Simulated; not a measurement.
trans-V(THF)2Br4 (C8H16Br4O2V). Charge 0, multiplicity 2. Geometry PBE-D4/def2-SVP, basis def2-TZVP.

```tsv
run	HOMO (eV)	LUMO (eV)
A	-5.71	-5.03
B	-6.74	-4.27
C	-5.04	-4.75
D	-8.87	-2.36
```

Single mean-field runs in def2-TZVP are fitted with def2-universal-jkfit.

HOMO and LUMO are taken over both spins.

Question: The runs used PBE, PBE0, r2SCAN, ωB97M-V. Estimate which is which.

Answer: A r2SCAN (0 % exact exchange); B PBE0 (25 % exact exchange); C PBE (0 % exact exchange); D ωB97M-V (range-separated). Exact exchange lowers occupied and raises empty levels; among semilocal functionals meta-GGAs tend to open the gap a little, and such runs are hard to tell apart. The gap grows from 0.29 eV (PBE) to 6.51 eV (ωB97M-V).

Run times: 4 timed runs behind this (inputs of 31 atoms) took 12 to 31 s of wall time each, on one NVIDIA H100 GPU, with 4 threads of AMD EPYC 7R13. The hosts and some GPUs were shared, and the program was a development build.
